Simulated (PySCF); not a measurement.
Isomers of C6H11NSi2, mass 153.043 u with the commonest isotopes. Theory: PBE0-D3(BJ)/def2-SVP geometry optimisation, gas phase (PySCF 2.14.0). One conformer each, none proved a minimum here; rigid rotors.

**Question.** Order these by radius of gyration √(Σ m r²/M), smallest first.
A. `[cH:1]1[cH:2][cH:3][n:4]([CH:5]2[SiH2:6][CH2:7][SiH2:8]2)[cH:9]1` with C3–N4–C5–Si6 -57°, N4–C5–Si6–C7 150°, C5–Si6–C7–Si8 -21°, Si6–C7–Si8–C5 21°, N4–C5–Si8–C7 -150°
B. `[N:1]#[C:2]/[CH:3]=[CH:4]/[CH2:5][SiH2:6]/[CH:7]=[CH:8]\[SiH3:9]` with C3–C4–C5–Si6 97°, C4–C5–Si6–C7 -66°, C5–Si6–C7–C8 84°
C. `[NH2:1][SiH2:2][c:3]1[cH:4][cH:5][c:6]([SiH3:7])[cH:8][cH:9]1` with H–N1–Si2–C3 -156° and 62°, N1–Si2–C3–C4 -153°
D. `[CH:1]#[C:2][CH2:3][C:4]#[C:5][Si@H:6]([SiH3:7])[NH:8][CH3:9]` with C5–Si6–N8–C9 68°

**Answer.** A (2.336 Å), B (2.455 Å), C (2.705 Å), D (2.823 Å).

**Question.** Order these by out-of-plane moment Σ m c² = (Ia + Ib − Ic)/2, largest first.
A. `[N:1]#[C:2][Si@H:3](/[CH:4]=[CH:5]\[SiH3:6])[CH:7]1[CH2:8][CH2:9]1` with C2–Si3–C4–C5 164°, C2–Si3–C7–C8 145°
B. `[N:1]#[C:2]/[CH:3]=[CH:4]/[CH2:5][SiH2:6]/[CH:7]=[CH:8]\[SiH3:9]` with C3–C4–C5–Si6 97°, C4–C5–Si6–C7 -66°, C5–Si6–C7–C8 84°
C. `[CH:1]#[C:2][CH2:3][C:4]#[C:5][Si@H:6]([SiH3:7])[NH:8][CH3:9]` with C5–Si6–N8–C9 68°
D. `[NH2:1][SiH2:2][c:3]1[cH:4][cH:5][c:6]([SiH3:7])[cH:8][cH:9]1` with H–N1–Si2–C3 -156° and 62°, N1–Si2–C3–C4 -153°
E. `[cH:1]1[cH:2][cH:3][n:4]([CH:5]2[SiH2:6][CH2:7][SiH2:8]2)[cH:9]1` with C3–N4–C5–Si6 -57°, N4–C5–Si6–C7 150°, C5–Si6–C7–Si8 -21°, Si6–C7–Si8–C5 21°, N4–C5–Si8–C7 -150°
F. `[CH3:1][CH:2]([CH3:3])[Si@@H:4]([C:5]#[N:6])[C:7]#[C:8][SiH3:9]` with C1–C2–Si4–C5 -57°
G. `[NH2:1][Si@@H:2]([SiH3:3])[c:4]1[cH:5][cH:6][cH:7][cH:8][cH:9]1` with H–N1–Si2–Si3 43° and -177°, N1–Si2–C4–C5 -31°

**Answer.** C (112.70 u·Å²), G (89.40 u·Å²), F (79.08 u·Å²), E (68.54 u·Å²), A (62.81 u·Å²), B (55.59 u·Å²), D (11.85 u·Å²).

**Question.** Order these by rotational constant C, largest first.
A. `[cH:1]1[cH:2][cH:3][n:4]([CH:5]2[SiH2:6][CH2:7][SiH2:8]2)[cH:9]1` with C3–N4–C5–Si6 -57°, N4–C5–Si6–C7 150°, C5–Si6–C7–Si8 -21°, Si6–C7–Si8–C5 21°, N4–C5–Si8–C7 -150°
B. `[CH3:1][CH:2]([CH3:3])[Si@@H:4]([C:5]#[N:6])[C:7]#[C:8][SiH3:9]` with C1–C2–Si4–C5 -57°
C. `[NH2:1][Si@@H:2]([SiH3:3])[c:4]1[cH:5][cH:6][cH:7][cH:8][cH:9]1` with H–N1–Si2–Si3 43° and -177°, N1–Si2–C4–C5 -31°
D. `[N:1]#[C:2]/[CH:3]=[CH:4]/[CH2:5][SiH2:6]/[CH:7]=[CH:8]\[SiH3:9]` with C3–C4–C5–Si6 97°, C4–C5–Si6–C7 -66°, C5–Si6–C7–C8 84°
E. `[CH:1]#[C:2][CH2:3][C:4]#[C:5][Si@H:6]([SiH3:7])[NH:8][CH3:9]` with C5–Si6–N8–C9 68°

**Answer.** A (659.3 MHz), C (610.0 MHz), D (583.2 MHz), B (476.7 MHz), E (456.4 MHz).

```
                     SMILES  point group  Ia (u·Å²)  Ib (u·Å²)  Ic (u·Å²)      κ  μa (D)  μb (D)  μc (D)
  c1ccn(C2[SiH2]C[SiH2]2)c1      near Cs     185.63     717.93     766.48  -0.96    2.56    0.03    0.80
 N#C/C=C/C[SiH2]/C=C\[SiH3]           C1     388.26     589.49     866.58  -0.24    4.11    1.81    0.98
    C#CCC#C[Si@H]([SiH3])NC           C1     329.06    1003.55    1107.20  -0.91    0.59    1.66    0.33
    N[SiH2]c1ccc([SiH3])cc1           C1     131.69     999.63    1107.61  -0.97    1.41    0.60    0.81
   N[Si@@H]([SiH3])c1ccccc1           C1     240.75     766.60     828.55  -0.93    0.29    1.35    0.52
N#C[Si@H](/C=C\[SiH3])C1CC1           C1     332.05     652.45     858.88  -0.60    3.47    2.04    0.25
 CC(C)[Si@@H](C#N)C#C[SiH3]           C1     375.47     842.79    1060.12  -0.72    1.30    3.65    0.64
```

Time and hardware: 7 timed runs behind this (PBE0-D3(BJ)/def2-SVP geometry optimisation; inputs of 20 atoms) took 3.6 to 14 min of wall time each (median 5.1 min), on one thread of various AMD EPYC and Arm Neoverse processors. The hosts were shared, so the times are rough.
